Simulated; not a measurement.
The fermium ion Fm3+, 97 electrons, occupied as [Xe] 4f14 5d10 5f(up 6, down 6) 6p6 6s(up 0.5, down 0.5) (fractional occupations, a model configuration). All-electron calculation, scalar-relativistic Kohn-Sham, r2SCAN, spin-polarised, spherical densities, finite nucleus; meta-GGA in the generalised Kohn-Sham scheme; Fermi nuclear charge, rms radius 5.89 fm (estimated from 0.836 A^(1/3) + 0.57 fm). Program: a radial shooting solver on a logarithmic mesh with Libxc functionals.

Radial electron density D(r) = 4 pi r^2 rho(r):

| r (bohr) | D(r) (e/bohr) |
|---|---|
| 0.0007774 | 25.61 |
| 0.0008979 | 30.51 |
| 0.001037 | 36.19 |
| 0.001198 | 42.71 |
| 0.001394 | 50.58 |
| 0.00161 | 58.98 |
| 0.001859 | 68.30 |
| 0.002147 | 78.43 |
| 0.0025 | 89.86 |
| 0.002887 | 101.1 |
| 0.003334 | 112.3 |
| 0.003851 | 123.1 |
| 0.004483 | 133.3 |
| 0.005177 | 141.1 |
| 0.005979 | 146.4 |
| 0.006905 | 148.9 |
| 0.008039 | 148.0 |
| 0.009284 | 144.2 |
| 0.01072 | 138.6 |
| 0.01238 | 132.9 |
| 0.0143 | 129.3 |
| 0.01665 | 130.4 |
| 0.01923 | 137.8 |
| 0.0222 | 151.7 |
| 0.02564 | 169.8 |
| 0.02985 | 188.5 |
| 0.03448 | 200.0 |
| 0.03982 | 200.6 |
| 0.04598 | 190.2 |
| 0.05353 | 173.1 |
| 0.06182 | 161.1 |
| 0.0714 | 161.7 |
| 0.08245 | 175.5 |
| 0.09599 | 192.9 |
| 0.1109 | 196.5 |
| 0.128 | 179.6 |
| 0.1479 | 150.8 |
| 0.1721 | 128.8 |
| 0.1988 | 129.2 |
| 0.2296 | 142.5 |
| 0.2651 | 147.1 |
| 0.3062 | 129.4 |
| 0.3565 | 94.58 |
| 0.4117 | 66.01 |
| 0.4754 | 53.25 |
| 0.5491 | 52.09 |
| 0.6392 | 51.13 |
| 0.7382 | 44.65 |
| 0.8526 | 34.98 |
| 0.9846 | 26.17 |
| 1.146 | 19.44 |
| 1.324 | 14.69 |
| 1.529 | 10.55 |
| 1.766 | 6.810 |
| 2.055 | 3.671 |
| 2.374 | 1.714 |
| 2.741 | 0.6593 |
| 3.166 | 0.2049 |
| 3.686 | 0.04630 |
| 4.257 | 0.008741 |
| 4.916 | 0.001263 |

D(r) has 5 maxima, at r = 0.00719, 0.0373, 0.106, 0.257, 0.581 bohr, and minima at 0.0150, 0.0659, 0.184, 0.519 bohr, inside which lie 1.81, 10.69, 30.17, 63.23 electrons.

Timing: the run behind this took 0.43 s (wall time) on one thread (processor not recorded).
